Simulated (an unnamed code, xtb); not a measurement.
**Isomers of C3HGe− in order of energy**

3 gas-phase structures of C3HGe−, found in a search over its isomers (lower ones may exist). Each was relaxed with GFN2-xTB:

A. a singlet given by its coordinates
B. a singlet given by its coordinates
C. `[Ge]=[C]1[C-]=C1`, a singlet

A (Å):

```xyz
5

C    -4.0873   -2.7307    0.7568
C    -3.2337   -1.8639    0.5854
C    -2.2997   -0.9355    0.3674
Ge   -1.0947    0.2855    0.1066
H    -4.8419   -3.4429    0.9651
```

Close contacts (Å): C1–C2 1.23, C2–C3 1.33, C3–Ge4 1.74, C1–H5 1.06.

B (Å):

```xyz
5

C     1.3130   -1.3038   -0.4696
C     0.7536   -0.3261    0.0852
C     0.0610    0.7772    0.7178
Ge   -1.3993   -0.2247    0.3658
H     0.5835    1.6557    1.1070
```

Close contacts (Å): C1–C2 1.26, C2–C3 1.45, C2–Ge4 2.17, C3–Ge4 1.81, C3–H5 1.09.

Question: Make a reasoned guess at their ranking by r2SCAN-D4/def2-SVPD single-point energy.

Answer: Calculated order at r2SCAN-D4/def2-SVPD: A (0.0), B (28.8), C (40.2) kcal/mol.

Energies above the lowest of each column, in kcal/mol; the last columns are at PBE0-D3(BJ)/def2-SVPD geometries and were run for some of them only (a dash: not run or not comparable):

| structure | GFN2-xTB | HF/STO-3G | r2SCAN-D4/def2-SVPD | PBE0-D3(BJ)/def2-SVPD | CCSD(T)/def2-SVPD + ΔMP2/def2-TZVPPD |
| --- | --- | --- | --- | --- | --- |
| A | 0.0 | 0.0 | 0.0 | 0.0 | 0.0 |
| B | 23.4 | 17.7 | 28.8 | 25.5 | 24.7 |
| C | 34.3 | 23.8 | 40.2 | – | – |

Every level run on A puts it lowest or level with the lowest. Some further structures that were screened fall inside this span and aren't listed. Frequencies (PBE0-D3(BJ)/def2-SVPD) were run for A, B alone. ΔMP2 is the change of the MP2 energy from the smaller to the larger basis.

Programs: unnamed code, xtb 6.7.1.

Wall-clock times with 5 atoms in the input: unnamed code (14 runs), 0.14 to 53 s each. They ran on 2 threads of Arm Neoverse V1. The times give a sense of scale. The hosts were shared with other jobs. The unnamed code was a development build.
